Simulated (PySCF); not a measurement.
Magnetic shielding above rings: a mixed set.

Probes without a nucleus sit at each ring's centroid and 1 Å off its mean plane on both sides; NICS is minus the shielding there, NICSzz its component along the normal. Level: GIAO PBE0/pcSseg-1 (PySCF, non-relativistic, gas phase) on the GFN2-xTB geometries, one conformer each. Atom numbers follow the mapped SMILES.

**Question.** Order these rings by mean NICS(1)zz, lowest (most negative) first (ppm).
A. ring N2–C3–C4–Si5 in `[CH3:1][N:2]1[CH2:3][CH2:4][Si@:5]1([NH2:6])[CH2:7][C:8]#[N:9]`
B. ring C3–C4–C5–C6–C7–C8 in `[CH3:1][PH:2][c:3]1[cH:4][cH:5][cH:6][cH:7][c:8]1[PH2+:9][CH3:10]` (charge +1)
C. ring P5–C6–C7–C8 in `[F:1][C:2]([F:3])([F:4])[P:5]1[CH2:6][CH2:7][CH2:8]1`
D. ring C7–C8–C9–C10–C11 in `[CH3:1][C:2]#[C:3][P@:4](=[O:5])([OH:6])[C:7]1=[CH:8][CH2:9][CH2:10][CH2:11]1`
E. ring C2–P3–C4–C5–N6–C7 in `[CH3:1][c:2]1[p:3][cH:4][cH:5][n:6][c:7]1[CH:8]1[CH2:9][CH2:10]1`
F. ring Si3–C4–C5–C6 in `[CH:1]#[C:2][Si@@H:3]1[CH2:4][CH2:5][C@H:6]1[F:7]`

**Answer.** B (-27.3), E (-23.5), D (-2.5), A (-0.1), F (3.5), C (6.2).

```
                 SMILES                                                     ring  NICS(0)  NICS(1)  NICS(1)zz  HOMA  rms pucker (Å)  ring atoms with four or more neighbours
      CPc1ccccc1[PH2+]C         6-membered carbocycle; formal bonds all aromatic     -8.0    -11.1      -27.3  0.99            0.00                                        0
         Cc1pccnc1C1CC1  6-membered ring with N and P; formal bonds all aromatic     -5.8    -10.0      -23.5  0.92            0.00                                        0
CC#C[P@](=O)(O)C1=CCCC1   5-membered carbocycle; formal bonds 1 double, 4 single     -2.5     -3.1       -2.5     –            0.08                                        3
     CN1CC[Si@]1(N)CC#N   4-membered ring with N and Si; formal bonds all single     -7.5     -2.4       -0.1     –            0.03                                        3
   C#C[Si@@H]1CC[C@H]1F         4-membered ring with Si; formal bonds all single      0.3     -1.2        3.5     –            0.07                                        4
         FC(F)(F)P1CCC1          4-membered ring with P; formal bonds all single      4.8      1.3        6.2     –            0.06                                        3
```

NICS(0) gives another order. The isotropic NICS(1) gives the same order. HOMA uses Krygowski's 1993 parameters; it is left out where a ring has a four-coordinate atom, a triple bond, no multiple bond or a kind of bond without parameters. NICS(1) and NICS(1)zz are means over the two faces.

Timing: 6 timed runs behind this (PBE0/pcSseg-1 NMR shielding; inputs of 14 to 23 atoms) took 24 s to 2.5 min of wall time each (median 56 s), on one thread of various Arm Neoverse processors (where recorded). Some hosts were shared, so the times are rough.
